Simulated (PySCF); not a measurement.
Parent: `[CH3:1][Se:2][CH:3]([CH3:4])[CH3:5]` with C1–Se2–C3–C4 -66°, C4H10Se.

Computed, not measured: PBE0-D3(BJ)/def2-SVP geometry optimisation, gas phase in PySCF. One conformer each, not checked by frequencies here.

```json
{"coordinate of the parent": "C1–Se2", "value": "1.940 Å"}
{"coordinate of the parent": "Se2–C3", "value": "1.969 Å"}
{"coordinate of the parent": "C3–C4", "value": "1.518 Å"}
{"coordinate of the parent": "C3–C5", "value": "1.520 Å"}
{"coordinate of the parent": "C1–Se2–C3", "value": "98.1°"}
{"coordinate of the parent": "Se2–C3–C4", "value": "112.2°"}
{"coordinate of the parent": "Se2–C3–C5", "value": "107.6°"}
{"coordinate of the parent": "C4–C3–C5", "value": "112.4°"}
```

Problem. How does the shared frame change in `[CH3:1][CH2:2][CH2:3][Se:4][CH3:5]` with C1–C2–C3–Se4 179°, C2–C3–Se4–C5 70°, C4H10Se? Atoms pair as C1 = C5, Se2 = Se4, C3 = C3, C4 = C2 (parent first).

Solution. 
```csv
parent,relative,value in the relative,change
C1–Se2,C5–Se4,1.942 Å,+0.002
Se2–C3,Se4–C3,1.950 Å,-0.019
C3–C4,C3–C2,1.519 Å,+0.001
C1–Se2–C3,C5–Se4–C3,97.8°,-0.3
Se2–C3–C4,Se4–C3–C2,115.1°,+2.9
```

Of the parent's bonds, Se2–C3 changes most (-0.019 Å). Bonds of the relative outside the shared frame: C1–C2 1.522 Å. Point group C1 → C1.

Of two timed runs behind this (PBE0-D3(BJ)/def2-SVP geometry optimisation; inputs of 15 atoms), the shorter took 38 s of wall time and the longer 85 s, on one thread (processor not recorded).
